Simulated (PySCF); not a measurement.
Al(H)(Cl)2(MeCN) (C2H4AlCl2N), SMILES CC#N.[Cl][AlH][Cl] (of its parts, which are bonded in the computed structure), neutral, multiplicity 1. Atoms are numbered in the order given.

```xyz
10

Al     0.6175    -0.8511    -0.1117
H      1.8851    -1.1436    -0.9979
Cl     0.9099    -0.5933     1.9899
Cl    -1.2213    -1.7913    -0.6631
C     -0.5159     3.5015    -1.1668
C     -0.1352     2.1366    -0.8562
N      0.1610     1.0523    -0.6045
H     -1.5603     3.5233    -1.5128
H      0.1374     3.9000    -1.9575
H     -0.4188     4.1258    -0.2658
```

Coordinates come from a B3LYP-D3(BJ)/def2-SVP optimisation. The structure was generated by enumeration; whether it is a known compound was not checked.

Calculation: PySCF with M06-2X/def2-TZVP.

ESP charges are fitted to the potential on shells at 1.4 to 2.0 van der Waals radii. Atomic charges (e):

| atom | IAO | meta-Löwdin | Mulliken | Löwdin | ESP fit |
|---|---|---|---|---|---|
| Al1 | 0.82 | 0.67 | 0.37 | -0.79 | 0.57 |
| H2 | -0.24 | -0.17 | -0.13 | -0.12 | -0.21 |
| Cl3 | -0.43 | -0.40 | -0.31 | 0.22 | -0.32 |
| Cl4 | -0.43 | -0.40 | -0.31 | 0.22 | -0.32 |
| C5 | -0.45 | -0.35 | -0.40 | -0.24 | -0.65 |
| C6 | 0.28 | 0.25 | 0.08 | -0.05 | 0.54 |
| N7 | -0.18 | -0.13 | 0.10 | 0.26 | -0.36 |
| H8 | 0.21 | 0.18 | 0.20 | 0.17 | 0.25 |
| H9 | 0.21 | 0.18 | 0.20 | 0.17 | 0.25 |
| H10 | 0.21 | 0.18 | 0.20 | 0.17 | 0.25 |
